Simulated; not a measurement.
Reaction (cleavage of the Si–B bond): `B[SiH2]C(O)F` + NH₃ → `N[SiH2]C(O)F` + BH₃

Program: an electronic-structure code. Geometries: PBE0-D4/def2-TZVP. ΔE: electronic, gas phase. CCSD(T)/CBS adds triple-zeta CCSD(T) − MP2 to the extrapolated MP2 energy (def2 sets, frozen cores). This one scheme is used for every species. DFT in def2-TZVPP. B3LYP here is the variant with VWN-RPA as its local correlation; programs differ in this. One conformer a species, not always the lowest.

| level | ΔE (kJ/mol) | difference from CCSD(T)/CBS |
| --- | --- | --- |
| PBE-D4 | -59.0 | 11.6 |
| r2SCAN-D4 | -68.8 | 1.8 |
| PBE0-D4 | -62.9 | 7.7 |
| B3LYP-D4 | -71.7 | -1.1 |
| ωB97X-V | -70.6 | 0.0 |
| ωB97M-V | -75.2 | -4.6 |
| B2PLYP | -74.2 | -3.6 |
| PBE | -57.7 | 12.9 |
| r2SCAN | -68.6 | 2.0 |
| PBE0 | -62.0 | 8.6 |
| B3LYP | -69.6 | 1.0 |
| HF/def2-TZVPP | -77.1 | -6.5 |
| MP2/def2-TZVPP | -79.3 | -8.7 |
| SCS-MP2/def2-TZVPP | -78.4 | -7.8 |
| CCSD/def2-TZVPP | -69.9 | 0.7 |
| CCSD(T)/def2-TZVPP | -70.1 | 0.5 |
| HF/def2-QZVPP | -77.8 | -7.2 |
| MP2/def2-QZVPP | -79.8 | -9.2 |
| SCS-MP2/def2-QZVPP | -78.9 | -8.3 |
| HF/CBS(def2) | -77.9 | -7.3 |
| MP2/CBS(def2) | -79.8 | -9.2 |
| CCSD/CBS(def2) | -70.3 | 0.3 |
| CCSD(T)/CBS | -70.6 | 0 |

Largest T1 diagnostic among the species: 0.012.

From PBE to PBE0 (25 % exact exchange), in def2-TZVPP and without D4, ΔE moves by −4.3 kJ/mol.

CCSD(T)/CBS has its own doubt, a few kJ/mol and more with outer-core shells, so smaller differences from it don't rank the levels.

Wall-clock times of runs on species here (4 to 11 atoms): B97M-V/def2-TZVPP single point (3 runs), 1.1 to 8 s each; CCSD(T)/def2-TZVPP single point (4 runs), 0.85 s to 3 min each. They ran on 2 to 4 threads of AMD EPYC 7R13 or Arm Neoverse V2 (where recorded). Some hosts were shared, so the times are rough. The program was a development build.
